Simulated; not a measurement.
Ionisation ladder of tellurium, from Te22+ to Te43+. Each ion is in the ground configuration listed by NIST, and IE = E(next ion) - E(this ion). All-electron calculation, scalar-relativistic Kohn-Sham, PBEsol, spin-polarised, spherical densities, finite nucleus; open shells are filled with parallel spins first (spin-orbit coupling, left out, can overturn this in heavy ions); Fermi nuclear charge, rms radius 4.7423 fm. Program: a radial shooting solver on a logarithmic mesh with Libxc functionals.

| species | configuration | IE, Delta-SCF (eV) | -e(HOMO) (eV) | HOMO | <r> HOMO (bohr) | IE, NIST (eV) | kind | error (eV) |
|---|---|---|---|---|---|---|---|---|
| Te22+ | [Ar] 3d10 4s2 | 713.81 | 698.72 | 4s | 0.670 | 709 | theory | +4.8 |
| Te23+ | [Ar] 3d10 4s1 | 749.47 | 734.19 | 4s up | 0.664 | 746.1 | semi-emp. | +3.3 |
| Te24+ | [Ar] 3d10 | 1308.6 | 1271.8 | 3d | 0.287 | 1304 | theory | +4.6 |
| Te25+ | [Ar] 3d9 | 1383.7 | 1346.4 | 3d down | 0.284 | 1377 | theory | +6.7 |
| Te26+ | [Ar] 3d8 | 1460.2 | 1422.2 | 3d down | 0.280 | 1455 | theory | +5.2 |
| Te27+ | [Ar] 3d7 | 1537.7 | 1499.2 | 3d down | 0.277 | 1538 | theory | -0.3 |
| Te28+ | [Ar] 3d6 | 1616.2 | 1577.3 | 3d down | 0.274 | 1618 | theory | -1.8 |
| Te29+ | [Ar] 3d5 | 1719.2 | 1678.4 | 3d up | 0.269 | 1707 | theory | +12.2 |
| Te30+ | [Ar] 3d4 | 1802.5 | 1761.2 | 3d up | 0.266 | 1803 | theory | -0.5 |
| Te31+ | [Ar] 3d3 | 1887.0 | 1845.1 | 3d up | 0.263 | 1889 | theory | -2.0 |
| Te32+ | [Ar] 3d2 | 1972.6 | 1930.2 | 3d up | 0.260 | 1979 | theory | -6.4 |
| Te33+ | [Ar] 3d1 | 2059.1 | 2016.3 | 3d up | 0.257 | 2066 | theory | -6.9 |
| Te34+ | [Ar] | 2332.0 | 2294.2 | 3p | 0.287 | 2309 | theory | +23.0 |
| Te35+ | [Ne] 3s2 3p5 | 2408.9 | 2371.4 | 3p down | 0.285 | 2386 | theory | +22.9 |
| Te36+ | [Ne] 3s2 3p4 | 2484.8 | 2447.9 | 3p down | 0.283 | 2472 | theory | +12.8 |
| Te37+ | [Ne] 3s2 3p3 | 2585.6 | 2546.4 | 3p up | 0.280 | 2552 | theory | +33.6 |
| Te38+ | [Ne] 3s2 3p2 | 2665.2 | 2626.3 | 3p up | 0.278 | 2700 | theory | -34.8 |
| Te39+ | [Ne] 3s2 3p1 | 2743.7 | 2705.5 | 3p up | 0.276 | 2788 | theory | -44.3 |
| Te40+ | [Ne] 3s2 | 2961.4 | 2927.3 | 3s | 0.284 | 2954 | theory | +7.4 |
| Te41+ | [Ne] 3s1 | 3046.7 | 3012.3 | 3s up | 0.282 | 3041.0 | semi-emp. | +5.7 |
| Te42+ | [Ne] | 7117.2 | 7010.7 | 2p | 0.102 | 7022 | theory | +95.2 |
| Te43+ | [He] 2s2 2p5 | 7334.0 | 7228.0 | 2p down | 0.102 | 7243 | theory | +91.0 |

Reference values: NIST Atomic Spectra Database (exp. = measured, semi-emp. = semi-empirical, theory = theoretical value adopted there). The ionisation energy per charge of the ion left behind rises most, in proportion, at Te42+ ([Ne]), from 72.540 to 165.52 eV. Open shells are spherical and high-spin; term and fine-structure splittings are not resolved. Spin-orbit splitting is averaged out at the scalar-relativistic level.

Cost: 23 timed runs behind this took 0.07 to 0.16 s of wall time each (median 0.12 s), on one thread (processor not recorded).
